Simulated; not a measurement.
Values are calculated unless marked as measured or tabulated.
Excited configurations of neutral californium: one electron is placed in a higher orbital outside [Rn] 5f10 7s1. The ground configuration is [Rn] 5f10 7s2. Level of theory: scalar-relativistic Kohn-Sham, BLYP, spin-polarised, spherical densities, finite nucleus; open shells are filled with parallel spins first (spin-orbit coupling, left out, can overturn this in heavy ions); Fermi nuclear charge, rms radius 5.84 fm (estimated from 0.836 A^(1/3) + 0.57 fm) (a radial shooting solver on a logarithmic mesh with Libxc functionals). Excitation = E - E(ground); binding = E(ion) - E, where the ion is the core of charge +1; n* = 1/sqrt(2 binding) in atomic units, and the quantum defect is n - n*.

| outer orbital | excitation (eV) | binding (eV) | quantum defect | <r> (bohr) |
|---|---|---|---|---|
| 6d | 2.703 | 3.634 | 4.065 | 3.965 |
| 7p | 2.884 | 3.453 | 5.015 | 5.725 |
| 7d | 4.951 | 1.386 | 3.867 | 12.15 |

The Delta-SCF ionisation energy is 6.337 eV (NIST Atomic Spectra Database: 6.282 eV, measured). Self-interaction in the functional shifts the binding energies and quantum defects, so they are the method's values and not measured ones. Open shells are spherical and high-spin; term and fine-structure splittings are not resolved. Spin-orbit splitting is averaged out at the scalar-relativistic level.

Timing: 5 timed runs behind this took 0.35 to 0.61 s of wall time each (median 0.37 s), on one thread (processor not recorded).
